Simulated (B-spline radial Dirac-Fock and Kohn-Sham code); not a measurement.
Calculated with a radial B-spline solver, using ΔSCF Dirac-Fock with Breit, self-energy and vacuum polarisation, finite nucleus, configuration average. Free neutral atoms.

Q: Order these X-ray lines by photon energy, lowest first.
A. Co Kβ1
B. Ge Kβ3
C. Dy Lα1
D. Po Lη
E. Sm Lγ2
F. Ta Lβ1

A: C (6494.1 eV), E (7457.1 eV), A (7646.7 eV), F (9343.1 eV), B (10975.1 eV), D (12076.6 eV).
